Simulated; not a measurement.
`CC(C)(C)N([SiH3])[SiH3]` + `O[Si]Cl` → `CC(C)(C)O[Si]Cl` + `[SiH3]N[SiH3]`  (substitution at a C–N bond)

Program: an electronic-structure code. Geometries: PBE0-D4/def2-TZVP. ΔE: electronic, gas phase. CBS: MP2 limit from def2 TZ/QZ plus the TZ coupled-cluster correction, frozen cores. This one scheme is used for every species. Functionals use def2-TZVPP. Each species was taken in one conformer, which may not be the lowest.

| level | ΔE (kJ/mol) | difference from CCSD(T)/CBS |
| --- | --- | --- |
| LDA (SPW92) | -1.1 | 7.0 |
| BHLYP-D4 | -19.4 | -11.3 |
| CAM-B3LYP-D4 | -19.8 | -11.7 |
| r2SCANh | -16.3 | -8.2 |
| r2SCAN0 | -15.2 | -7.1 |
| BHLYP | -29.8 | -21.7 |
| RPA@PBE/def2-TZVPP | -9.6 | -1.5 |
| HF/def2-SVP | -45.1 | -37.0 |
| MP2/def2-SVP | -11.0 | -2.9 |
| MP2/CBS(def2) | -3.4 | 4.7 |
| CCSD(T)/CBS | -8.1 | 0 |

Largest T1 diagnostic among the species: 0.014.

At CCSD(T), def2-SVP lies −6.8 kJ/mol from the extrapolated value and def2-TZVPP −0.1 kJ/mol. Leaving LDA and LC-ωPBE aside and taking each functional with its dispersion term where it has one, the values, not all of them listed here, spread over 19.4 kJ/mol, from B2PLYP to revPBE-D4. LDA lies +16.3 kJ/mol from PBE without D4. The D4 term adds +13.3 kJ/mol with B3LYP and +7.3 kJ/mol with PBE0; it sums over pairs of atoms, weighted by their polarisabilities, and B3LYP, whose exchange is more repulsive, gets the larger term.

B3LYP here is the variant with VWN-RPA as its local correlation; programs differ in this.

CCSD(T)/CBS has its own doubt, a few kJ/mol and more with outer-core shells, so smaller differences from it don't rank the levels.

Wall times of runs on species here (4 to 22 atoms): revPBE-D4/def2-TZVPP single point (4 runs), 0.8 to 8 s each on 2 to 3 threads, plus one NVIDIA H100 GPU for 2 of the runs; PBE0-D4/def2-TZVP vibrational analysis (3 runs), 26 s to 2.8 min each on 2 threads, plus one NVIDIA H100 GPU for one of the runs. The processor was AMD EPYC 7R13 (where recorded). Some hosts and some GPUs were shared, and the program was a development build.
